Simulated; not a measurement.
Abstraction of F: C2H2F2Si + SbHF → C2H2FSi + SbHF2

Species: C2H2F2Si `C#C[SiH](F)F`, singlet; SbHF `[F][SbH]`, doublet; C2H2FSi `C#C[SiH]F`, doublet; SbHF2 `[F][SbH][F]`, singlet. A radical takes F: the energy is the difference in strength between the Si–F bond broken and the Sb–F bond made.

Shapes, held fixed at every level: PBE0-D4/def2-TZVP. Programs: an electronic-structure code. The zero-point and thermal change to 298 K, harmonic and unscaled (PBE0-D4/def2-TZVP), is -3.2 kJ/mol.

```csv
level,kind,ΔH(298 K) (kJ/mol),less CCSD(T)/def2-TZVPP
MP2/def2-SVP,perturbation theory,+233.7,+12.7
HF/def2-SVP,Hartree–Fock,+232.9,+11.9
HF/def2-TZVPP,Hartree–Fock,+230.8,+9.8
SPW92/def2-TZVPP,LDA,+189.2,-31.8
PBE-D4/def2-TZVPP,GGA,+179.9,-41.1
r2SCAN0-D4/def2-TZVPP,global hybrid,+210.7,-10.3
B2PLYP/def2-TZVPP,double hybrid,+210.5,-10.5
CCSD(T)/def2-TZVPP,coupled cluster or CI,+221.0,0.0
```

The highest level, CCSD(T)/def2-TZVPP, gives ΔH(298 K) = +221.0 kJ/mol; the levels span +179.9 to +233.7. The column of differences is taken from that level and isn't an error. No measured value is set beside it here. Spin contamination: C2H2FSi (⟨S²⟩ up to 0.82). Open shells run unrestricted. For atoms past krypton def2 sets carry core potentials with scalar relativity. Outer-core shells of Sb are correlated, in sets that cover them unevenly.

Run times: 28 timed runs behind this (inputs of 3 to 7 atoms) needed 0.4 s to 3.1 min of wall time each (median 4.5 s), on 2 threads of AMD EPYC 7R13 (where recorded). For example: CCSD(T)/def2-SVP single point (4 runs), 1.1 to 8.5 s each; PBE0-D4/def2-TZVP vibrational analysis (4 runs), 9.1 s to 2.3 min each. This isn't a like-for-like benchmark. Some hosts were shared with other jobs. The program was a development build.
